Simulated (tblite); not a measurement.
C4H11FOSi.
Cartesian coordinates in Å at the GFN2-xTB level; atoms count from 1:
```xyz
18
C4H11FOSi angstrom
C     -0.8905    0.9480   -0.9399
C     -0.4129   -0.1175    0.0486
C     -1.4845   -1.1964    0.2412
C     -0.1182    0.5242    1.4119
F      0.7317    1.5929    1.2838
O      0.7268   -0.7602   -0.4473
Si     2.2630   -0.2885   -0.6563
H     -1.0317    0.4937   -1.9170
H     -0.1445    1.7338   -1.0235
H     -1.8294    1.3821   -0.6065
H     -1.1356   -1.9424    0.9512
H     -1.6689   -1.6877   -0.7103
H     -2.4116   -0.7617    0.6039
H      0.3741   -0.1963    2.0713
H     -1.0360    0.9011    1.8723
H      2.3710    0.9325   -1.4564
H      2.7359   -1.4742   -1.3563
H      2.9525   -0.0769    0.6176
```

All values are computed: GFN2-xTB (tblite) harmonic vibrations without scaling, gas phase. Against measured fundamentals such values can be off by several per cent, at times by over 20. Modes of hydrogen on silicon can be 10 to 20 % off. One conformer, not necessarily the lowest.

Harmonic wavenumbers (cm⁻¹): 41.8, 95.7, 148.9, 160.1, 180.9, 221.5, 231.5, 313.1, 335.7, 376.8, 440.7, 542.8, 616.2, 628.0, 723.9, 757.7, 809.6, 834.3, 847.1, 911.6, 952.8, 983.3, 1015.6, 1056.7, 1070.5, 1181.5, 1196.4, 1226.8, 1254.8, 1321.1, 1390.6, 1405.4, 1433.3, 1470.2, 1480.9, 1486.0, 1497.3, 2230.0, 2258.0, 2323.5, 2961.3, 2965.8, 3038.8, 3040.6, 3045.4, 3046.7, 3051.3, 3052.3.

A = 2560, B = 1788, C = 1391 MHz; mass 122.056 u (most abundant isotopes); point group C1, symmetry number 1.

Problem. Zero-point energy?

Solution. ½Σν̃ = 30827 cm⁻¹ = 88.14 kcal/mol.

Problem. Entropy at 350 K, 1 bar (ideal gas, RRHO, classical rotation)?

Solution. Translation 41.13, rotation 28.79, vibration 32.99: S = 102.9 cal/(mol K).

Problem. And Cp and H(350 K) − H(0)?

Solution. Cp = 42.41 cal/(mol K), of which vibrations give 34.46 (their classical limit is 48 R = 95.4); H(350 K) − H(0) = 8.92 kcal/mol without the zero-point energy, 6.13 from vibrations.

Problem. How do the functions run with temperature in this model?

Solution. 
```json
{"T (K)": "150", "S (cal/(mol K))": "76.1", "Cp (cal/(mol K))": "23.6", "H − H(0) (kcal/mol)": "2.31", "G − H(0) (kcal/mol)": "-9.10", "ln q(vib)": "2.72"}
{"T (K)": "250", "S (cal/(mol K))": "90.3", "Cp (cal/(mol K))": "33.0", "H − H(0) (kcal/mol)": "5.14", "G − H(0) (kcal/mol)": "-17.44", "ln q(vib)": "5.25"}
{"T (K)": "298.15", "S (cal/(mol K))": "96.5", "Cp (cal/(mol K))": "37.6", "H − H(0) (kcal/mol)": "6.84", "G − H(0) (kcal/mol)": "-21.93", "ln q(vib)": "6.47"}
{"T (K)": "400", "S (cal/(mol K))": "108.9", "Cp (cal/(mol K))": "46.8", "H − H(0) (kcal/mol)": "11.15", "G − H(0) (kcal/mol)": "-32.40", "ln q(vib)": "9.04"}
{"T (K)": "600", "S (cal/(mol K))": "130.7", "Cp (cal/(mol K))": "61.0", "H − H(0) (kcal/mol)": "22.01", "G − H(0) (kcal/mol)": "-56.41", "ln q(vib)": "13.97"}
{"T (K)": "900", "S (cal/(mol K))": "158.3", "Cp (cal/(mol K))": "74.9", "H − H(0) (kcal/mol)": "42.57", "G − H(0) (kcal/mol)": "-99.90", "ln q(vib)": "20.89"}
```

q(vib) and H(0) count from the zero-point level.

Problem. Which modes carry the vibrational entropy at 350 K?

Solution. 41.8 cm⁻¹: 5.49; 95.7 cm⁻¹: 3.85; 148.9 cm⁻¹: 2.99; 160.1 cm⁻¹: 2.85; 180.9 cm⁻¹: 2.62; 221.5 cm⁻¹: 2.24 cal/(mol K); the other 42 give 12.94 together.

Problem. What must be added to the electronic energy to get the Gibbs energy at 350 K and 1 bar?

Solution. ZPE + [H(350 K) − H(0)] − T·S = 88.14 + 8.92 − 36.02 = 61.04 kcal/mol.

Hindered rotation and anharmonicity are outside this model. Other conformers, if any are populated, would add a mixing term that is left out. The structure is chiral; the term R ln 2 for an equal mix with its mirror image is left out.

Run time: the GFN2-xTB harmonic vibrations run behind this (18 atoms in its input) needed 0.58 s of wall time on one thread of Intel Xeon Platinum 8581C. The host was shared with other jobs.
